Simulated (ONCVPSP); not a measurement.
# bismuth (Bi): ONCV pseudisation with PBE, scalar-relativistic reference atom.

Input for ONCVPSP 4.0.1:

```
# ATOM AND REFERENCE CONFIGURATION
# atsym  z   nc   nv     iexc    psfile
  Bi 83.00   12    3        4      upf
#
#   n    l    f
    1    0    2.00
    2    0    2.00
    2    1    6.00
    3    0    2.00
    3    1    6.00
    3    2   10.00
    4    0    2.00
    4    1    6.00
    4    2   10.00
    4    3   14.00
    5    0    2.00
    5    1    6.00
    5    2   10.00
    6    0    1.75
    6    1    3.25
#
# PSEUDOPOTENTIAL AND OPTIMIZATION
# lmax
    2
#
#   l,   rc,      ep,       ncon, nbas, qcut
    0    1.80    0.00    5    9    4.30
    1    2.25    0.00    3    7    2.90
    2    1.85    0.00    4    9   10.10
#
# LOCAL POTENTIAL
# lloc, lpopt,  rc(5),   dvloc0
    4    4    1.75    0.00
#
# VANDERBILT-KLEINMAN-BYLANDER PROJECTORs
# l, nproj, debl
    0    2    2.30
    1    3    3.60
    2    1    0.40
#
# MODEL CORE CHARGE
# icmod, fcfact, rcfact
    4    0.50    0.00
#
# LOG DERIVATIVE ANALYSIS
# epsh1, epsh2, depsh
   -3.00    5.00    0.02
#
# OUTPUT GRID
# rlmax, drl
    6.00    0.01
#
# TEST CONFIGURATIONS
# ncnf
    4
# nvcnf
#   n    l    f
    3
    5    2   10.00
    6    0    2.00
    6    1    3.00
#
    3
    5    2   10.00
    6    0    2.00
    6    1    2.00
#
    3
    5    2   10.00
    6    0    2.00
    6    1    1.00
#
    3
    5    2    9.00
    6    0    2.00
    6    1    3.00
#
```

Command:

```bash
oncvpsp.x < Bi.dat > Bi.out
```

Output (shortened: citation, most of the input echo, consistency checks and plot data are left out):

```
ONCVPSP  (Optimized Norm-Conservinng Vanderbilt PSeudopotential)
scalar-relativistic version 4.0.1

#   n    l    f        energy (Ha)
    1    0    2.00    -3.3327710E+03
    2    0    2.00    -5.9881072E+02
    2    1    6.00    -5.1209779E+02
    3    0    2.00    -1.4455871E+02
    3    1    6.00    -1.1979264E+02
    3    2   10.00    -9.4958355E+01
    4    0    2.00    -3.3194092E+01
    4    1    6.00    -2.5081928E+01
    4    2   10.00    -1.5820987E+01
    4    3   14.00    -5.6242368E+00
    5    0    2.00    -5.8151708E+00
    5    1    6.00    -3.5390956E+00
    5    2   10.00    -1.0104896E+00
    6    0    1.75    -5.4173838E-01
    6    1    3.25    -1.7434942E-01

Reference configufation results
  iterations    22
  all-electron total energy (Ha)   -2.15306794D+04

Begin loop to  construct optimized pseudo wave functions
and semi-local pseudopoentials for all angular momenta

   Wellstate for l =  0  n =  8
     eigenvalue =   1.7583
     asymptotic potential =   2.2583
     half-point radius =  4.1977

Calculating optimized projector #   1

 for l=   0

    Fraction of norm inside rc  0.330729
    Optimizing pswf for qcut=   4.29 a_B^-1,  ecut=   9.22 Ha
    Residual kinetic energy error=  2.00D-03 Ha
 ERROR pspot:  first pseudo wave function has node,          program will stop
 ERROR pspot: try changing psp parameters for this l
```

The run stopped because the optimised pseudo-wave of the first projector has a node, so the radial equation cannot be inverted for a potential.

The run took about 0.29 s on one core of a shared server CPU.
